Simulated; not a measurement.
Cf3+, 95 electrons, occupied as [Rn] 5f9. Method: Dirac Kohn-Sham, OLYP, spin-unpolarised, spherical densities, finite nucleus; open shells are shared between the two j in proportion to 2j + 1; Fermi nuclear charge, rms radius 5.84 fm (estimated from 0.836 A^(1/3) + 0.57 fm); computed with a radial shooting solver on a logarithmic mesh with Libxc functionals.

Normalised radial functions P(r) = r R(r) (large component), r in bohr:

r	5d3/2	5f7/2
0.000511	0.0000	0.0000
0.0005996	0.0000	0.0000
0.0006981	0.0001	0.0000
0.0008192	0.0001	0.0000
0.0009537	0.0001	0.0000
0.001119	0.0001	0.0000
0.001303	0.0002	0.0000
0.001529	0.0003	0.0000
0.00178	0.0004	0.0000
0.002089	0.0005	0.0000
0.002432	0.0008	0.0000
0.002854	0.0011	0.0000
0.003322	0.0015	0.0000
0.003898	0.0022	0.0000
0.004538	0.0031	0.0000
0.005326	0.0044	0.0000
0.0062	0.0063	0.0000
0.007276	0.0092	0.0001
0.00847	0.0130	0.0001
0.00994	0.0188	0.0002
0.01157	0.0266	0.0003
0.01358	0.0382	0.0005
0.01581	0.0535	0.0009
0.01855	0.0755	0.0016
0.0216	0.1035	0.0027
0.02534	0.1423	0.0047
0.0295	0.1892	0.0079
0.03462	0.2497	0.0132
0.04031	0.3166	0.0212
0.0473	0.3930	0.0343
0.05507	0.4635	0.0531
0.06462	0.5226	0.0818
0.07523	0.5476	0.1199
0.08828	0.5200	0.1734
0.1028	0.4245	0.2374
0.1206	0.2412	0.3160
0.1404	-0.0038	0.3949
0.1648	-0.3016	0.4699
0.1918	-0.5649	0.5171
0.2251	-0.7430	0.5207
0.2621	-0.7496	0.4626
0.3075	-0.5460	0.3256
0.358	-0.1691	0.1253
0.4201	0.3415	-0.1407
0.4891	0.8206	-0.4143
0.574	1.1938	-0.6810
0.6682	1.3465	-0.8753
0.7841	1.2846	-0.9900
0.9128	1.0690	-1.0078
1.071	0.7699	-0.9447
1.247	0.4975	-0.8308
1.463	0.2745	-0.6810
1.704	0.1360	-0.5317
1.999	0.0553	-0.3837
2.328	0.0197	-0.2634
2.731	0.0054	-0.1658
3.18	0.0013	-0.1001
3.731	0.0002	-0.0535
4.344	0.0000	-0.0258
5.098	0.0000	-0.0101
5.935	0.0000	-0.0034
6.964	0.0000	-0.0009
8.108	0.0000	-0.0002
9.514	0.0000	0.0000

5d3/2: eigenvalue -163.56 eV, 2 radial nodes at r = 0.140, 0.378 bohr, <r> = 0.756 bohr, 90 % of the charge inside 1.10 bohr. 5f7/2: eigenvalue -32.084 eV, 1 radial node at r = 0.387 bohr, <r> = 1.14 bohr, 90 % of the charge inside 1.81 bohr.

Cost: the calculation behind this took 0.2 s (wall time) on one thread (processor not recorded).
